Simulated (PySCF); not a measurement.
No (nobelium, neutral) across methods

[Rn] 5f14 6d2, high-spin 3F determinant (an excited configuration). All numbers are calculated (PySCF 2.14, the spin-free X2C one-electron Hamiltonian (Gaussian nucleus), in cc-pVDZ-X2C).

| method | E (hartree) | mean ε 5f α (eV) | mean ε 5f β (eV) | mean ε 6d α (eV) | Σ⟨r²⟩ (bohr²) | ⟨S²⟩ |
| --- | --- | --- | --- | --- | --- | --- |
| PBE | -36582.14 | -5.122 | -5.026 | -0.758 | 86.96 | 2.002 |
| UHF | -36569.76651 | -13.212 | -13.204 | -2.442 | 87.20 | 2.006 |
| r2SCAN | -36580.28 | -5.034 | -4.942 | -0.789 | 85.88 | 2.005 |
| PBE0 | -36580.68 | -7.304 | -7.217 | -1.269 | 86.41 | 2.002 |
| LDA | -36560.84 | -5.241 | -5.141 | -0.751 | 86.12 | 2.001 |

Spin-orbit coupling, absent here, splits the open shell strongly.
